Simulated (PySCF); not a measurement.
# Worked example: refractive index and permittivity of the vapour

Ga(H)2(OH)(OH2) (GaH₅O₂), SMILES O.[OH][GaH2] (of its parts, which are bonded in the computed structure), neutral, multiplicity 1.

Geometry optimised at B3LYP-D3(BJ)/def2-SVP.

HF/def2-TZVPD (PySCF) gives a mean static polarisability of 39.4 bohr³ and a dipole moment of 1.44 D. Take an ideal gas at 298.15 K and 0.01 bar, whether or not the substance is that volatile.

Task: Work out n − 1 in the optical limit and the static ε − 1.

Result: 
Polarisability volume α' = 39.4 × 0.148185 = 5.84 Å³. Number density N = p/kT = 2.43e-7 Å⁻³.
Dilute limit of Lorentz–Lorenz: n − 1 = 2π N α' = 8.9e-6.
Orientation term of Debye: μ²/(3kT) = 8.098 Å³ × μ²(D²) = 16.79 Å³.
ε − 1 = 4π N (α' + μ²/3kT) = 6.9e-5. Orientation of the dipole supplies 74 % of the static response; it can't follow optical fields. Vibrational polarisation and dispersion are left out.
